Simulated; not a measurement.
Values are calculated unless marked as measured or tabulated.
Es85+, 14 electrons, occupied as [Ne] 3s2 3p2.

Code: a radial shooting solver on a logarithmic mesh with Libxc functionals. Model: scalar-relativistic Kohn-Sham, r2SCAN, spin-polarised, spherical densities, finite nucleus; open shells are filled with parallel spins first (spin-orbit coupling, left out, can overturn this in heavy ions); meta-GGA in the generalised Kohn-Sham scheme; Fermi nuclear charge, rms radius 5.85 fm (estimated from 0.836 A^(1/3) + 0.57 fm).

Energy parts (eV):
| part | energy |
|---|---|
| total | -640027.42 |
| kinetic | 827526.92 |
| electron-nucleus | -1505280.12 |
| Hartree | 44026.17 |
| exchange-correlation | -6300.38 |

Orbitals (lengths in bohr, moments of r in powers of bohr; <r^-3> diverges for s and p1/2):
| orbital | occ. | eigenvalue (eV) | <r^-3> | <r> |
|---|---|---|---|---|
| 1s up | 1 | -147737.4 | - | 0.01219 |
| 1s down | 1 | -147719.5 | - | 0.01219 |
| 2s up | 1 | -35052.48 | - | 0.05064 |
| 2s down | 1 | -35044.32 | - | 0.05064 |
| 2p up | 3 | -29911.79 | 67040 | 0.04805 |
| 2p down | 3 | -29897.16 | 67000 | 0.04805 |
| 3s up | 1 | -14106.06 | - | 0.1241 |
| 3s down | 1 | -14052.99 | - | 0.1242 |
| 3p up | 2 | -12628.18 | 19770 | 0.1270 |
| 3p down | 0 | -12576.21 | 19770 | 0.1271 |

The highest occupied level is 3p up at -12628.2 eV. Spin moment in Bohr magnetons: 2. The electron density at the nucleus is 1.251e+07 e/bohr^3 (large components only).

Timing: the run behind this took 0.13 s of wall time on one thread (processor not recorded).
